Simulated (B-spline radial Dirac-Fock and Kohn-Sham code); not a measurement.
Calculated with a radial finite-basis atomic code, using Dirac-Fock (average of configuration) total-energy differences with a finite nucleus, the Breit interaction including its frequency dependence, and self-energy and vacuum-polarisation corrections. Free neutral atoms.

Question: Order these X-ray lines by photon energy, lowest first.
A. Th Lβ1
B. Rh Kβ2''
C. U Lβ15
D. No Lγ6
E. Lr Lβ4
F. Fr Lβ1

Answer: F (14768.7 eV), A (16199.6 eV), C (16381.5 eV), E (22610.6 eV), B (23165.8 eV), D (28089.0 eV).
